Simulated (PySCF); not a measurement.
Al(F)2(OH)(AsH3) (AlAsF2H4O), SMILES [AsH3].[F][Al]([F])[OH] (of its parts, which are bonded in the computed structure), neutral, multiplicity 1.

The structure is a stationary point at ωB97X-D3(BJ)/def2-SVP. The geometry has at least one imaginary mode, so it is a saddle point at that level. The structure was generated by enumeration; whether it is a known compound was not checked. Other conformers were not sampled.

Two levels are set side by side: TDA-PBE/def2-SVPD (PySCF) and TDA-M06-2X/def2-SVPD (PySCF). Vertical, same geometry. The lowest singlet is HOMO→LUMO 93 % with PBE and HOMO→LUMO 39 %, HOMO−1→LUMO 15 %, HOMO→LUMO+2 14 %, HOMO−1→LUMO+1 6 % with the other functional; states are paired by order. Differences are taken from unrounded values.

| quantity | TDA-PBE |
|---|---|
| lowest singlet excitation (eV) | 5.86 |
| lowest triplet excitation (TDA) (eV) | 5.77 |
| first bright state (f over 0.05) (eV) | 6.99 |
| its oscillator strength | 0.17 |

### Question
These are the TDA-PBE values. What does TDA-M06-2X give? (Estimate from the structure and the level; the computed values follow.)

### Answer

| quantity | TDA-M06-2X | TDA-PBE minus TDA-M06-2X |
|---|---|---|
| lowest singlet excitation (eV) | 7.75 | -1.89 |
| lowest triplet excitation (TDA) (eV) | 6.83 | -1.06 |
| first bright state (f over 0.05) (eV) | 7.96 | -0.98 |
| its oscillator strength | 0.08 | 0.10 |

A lower first singlet is the usual sign of a functional without exact exchange. Differences between two approximate levels are no errors against the true value.

Rough cost on one machine, each run with all the roots and properties that it gave: TDA-M06-2X against TDA-PBE about 7 times.
